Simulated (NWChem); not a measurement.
Ga2H4Cl2; SMILES of its parts [Cl][GaH2].[Cl][GaH2]

```xyz
8

Ga     0.0000    -1.6924     0.0000
Ga     0.0000     1.6924     0.0000
Cl     1.6971     0.0000     0.0000
H      0.0000    -2.3010     1.4419
H      0.0000    -2.3010    -1.4419
Cl    -1.6971     0.0000     0.0000
H      0.0000     2.3010     1.4419
H      0.0000     2.3010    -1.4419
```
Atoms are numbered in this order, from 1.

All runs: NWChem. All runs use the structure optimised with PBE-D3(BJ)/def2-SVP.

For level revPBE/def2-SVP:

```
Item                         Result
---------------------------  ------
highest occupied level (eV)   -7.08
orbital gap (eV)               5.49
```

**Question.** Estimate the same quantities for level MPW1K/def2-SVP.

**Answer.** highest occupied level (eV): -9.41
orbital gap (eV): 9.03
